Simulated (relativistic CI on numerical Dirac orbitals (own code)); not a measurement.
## Slater and spin-orbit integrals, Md⁸⁴⁺

Method of calculation: Dirac-Coulomb-Breit CI, orbitals from a KLI potential per configuration, a model potential for QED, unscaled Slater integrals (own radial code, finite nucleus).

Slater integrals F^k, G^k are unscaled and averaged over j, outside the closed core [Ne]; ζ comes from projecting the Hamiltonian with its Breit term on Σ l·s of the shell.

- 3s2 3p5: ζ(3p) = 8.9364e+06 cm⁻¹; <r>(3p) = 0.1232, <r^2>(3p) = 0.01777 (bohr units).
- 3s2 3p4 3d: F^2(3p,3p) = 770670, ζ(3p) = 8.9355e+06, F^2(3p,3d) = 787390, G^1(3p,3d) = 825670, G^3(3p,3d) = 552820, ζ(3d) = 1.0696e+06 cm⁻¹; <r>(3p) = 0.1233, <r^2>(3p) = 0.01778, <r>(3d) = 0.1122, <r^2>(3d) = 0.01455 (bohr units).
- 3s 3p5 3d: G^1(3s,3p) = 1.0047e+06, ζ(3p) = 8.9371e+06, G^2(3s,3d) = 682040, F^2(3p,3d) = 787240, G^1(3p,3d) = 825550, G^3(3p,3d) = 552730, ζ(3d) = 1.0734e+06 cm⁻¹; <r>(3s) = 0.1206, <r^2>(3s) = 0.01679, <r>(3p) = 0.1233, <r^2>(3p) = 0.01779, <r>(3d) = 0.1123, <r^2>(3d) = 0.01456 (bohr units).

Averages of the first 10 configurations, taken without configuration mixing, which lowers the lowest level and can move excited configurations by several eV; other configurations of the list can lie among them:

| Configuration | Parity | States | Average energy above the lowest level (eV) |
| --- | --- | --- | --- |
| 3s2 3p5 | odd | 6 | 555.7 |
| 3s2 3p4 3d | even | 150 | 1681.8 |
| 3s 3p6 | even | 2 | 2022.8 |
| 3s 3p5 3d | odd | 120 | 3133.6 |
| 3s 3p4 3d2 | even | 1350 | 4257.4 |
| 3p6 3d | even | 10 | 4620.7 |
| 3s2 3p3 3d 4p | even | 1200 | 7608.9 |
| 3s2 3p4 4s | even | 30 | 5910.0 |
| 3s2 3p4 4p | odd | 90 | 6483.7 |
| 3s 3p4 3d 4s | even | 600 | 8477.6 |

Run time: the calculation behind this took 2.1 s (wall time) on one thread of Arm Neoverse N1. The host was shared with other jobs, which can slow a run.
